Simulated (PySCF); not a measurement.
Stepwise substitution at one centre (Sn CH3-C2H5). All species are isolated molecules in the gas phase. One relaxed conformer stands for each flexible species; it need not be the lowest. Strings in code marks are SMILES.

These are PBE-D3(BJ)/def2-TZVP // B3LYP-D3(BJ)/def2-SVP (PySCF 2.14.0) values and carry that method's errors. 

```tsv
species	LUMO (eV)	HOMO–LUMO gap (eV)	S1 oscillator strength
0 of 4 CH3 replaced by C2H5 (`[CH3][Sn]([CH3])([CH3])[CH3]`)	-0.25	6.21	0.057
1 of 4 CH3 replaced by C2H5	-0.27	5.75	0.033
2 of 4 CH3 replaced by C2H5 (`C[CH2][Sn]([CH3])([CH3])[CH2]C` (C–C–Sn–C torsion -60°, C–Sn–C–C torsion 60°))	-0.27	[?]	[?]
3 of 4 CH3 replaced by C2H5 (`C[CH2][Sn]([CH2]C)([CH3])[CH2]C`)	-0.27	5.59	0.018
4 of 4 CH3 replaced by C2H5 (`C[CH2][Sn]([CH2]C)([CH2]C)[CH2]C`)	[?]	5.58	0.021
```

Task: Some entries are withheld; supply them.

Result: 
- 2 of 4 CH3 replaced by C2H5 (`C[CH2][Sn]([CH3])([CH3])[CH2]C` (C–C–Sn–C torsion -60°, C–Sn–C–C torsion 60°)), HOMO–LUMO gap (eV): 5.63
- 2 of 4 CH3 replaced by C2H5 (`C[CH2][Sn]([CH3])([CH3])[CH2]C` (C–C–Sn–C torsion -60°, C–Sn–C–C torsion 60°)), S1 oscillator strength: 0.022
- 4 of 4 CH3 replaced by C2H5 (`C[CH2][Sn]([CH2]C)([CH2]C)[CH2]C`), LUMO (eV): -0.26
